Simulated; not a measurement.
`CCCF` and `BC(F)CC` differ in one atom or group.

PBE0-D4/def2-TZVP geometries, multiplicity 1. Each molecule was computed in one conformer, which needn't be the lowest.

```
                                        property  `CCCF`
size of the dipole moment (B3LYP/def2-TZVPP) / D    1.81
             HOMO–LUMO gap (PBE/def2-TZVPP) / eV    8.13
           LUMO energy (ωB97M-V/def2-TZVPP) / eV    2.74
  size of the dipole moment (PBE/def2-TZVPP) / D    1.69
              LUMO energy (PBE0/def2-TZVPP) / eV    1.32
              HOMO energy (PBE0/def2-TZVPP) / eV   -9.26
```

Task: Give the same properties after the change, and the shifts. (An estimate is asked.)

Result: The calculation gave: 
| property | `BC(F)CC` | shift |
| --- | --- | --- |
| size of the dipole moment (B3LYP/def2-TZVPP) / D | 1.92 | 0.11 |
| HOMO–LUMO gap (PBE/def2-TZVPP) / eV | 4.29 | -3.84 |
| LUMO energy (ωB97M-V/def2-TZVPP) / eV | 0.20 | -2.54 |
| size of the dipole moment (PBE/def2-TZVPP) / D | 1.82 | 0.13 |
| LUMO energy (PBE0/def2-TZVPP) / eV | -1.71 | -3.03 |
| HOMO energy (PBE0/def2-TZVPP) / eV | -8.56 | 0.70 |

With PBE0 the HOMO rises by 0.70 eV and the LUMO falls by 3.03 eV, so the gap narrows by about 3.73 eV. PBE moves the HOMO by 0.58 eV and ωB97M-V by 0.72 eV. Dipoles are sizes alone; their direction can turn.

B3LYP here is the variant with VWN-RPA as its local correlation; programs differ in this.

Positive LUMOs are unbound, so they and the gaps depend on the basis.

Wall times of runs on species here (11 to 13 atoms): PBE0-D4/def2-TZVPP single point (2 runs), 1.7 to 2.8 s each; B97M-V/def2-TZVPP single point, 4 s; wB97M-V/def2-TZVPP single point (2 runs), 4.8 to 11 s each; PBE0-D4/def2-TZVP relaxation (2 runs), 10 to 44 s each; PBE0-D4/def2-TZVP vibrational analysis, 71 s. They ran on 4 threads of Arm Neoverse V1 or Intel Xeon Platinum 8175M. The hosts were shared, so the times are rough. The program was a development build.
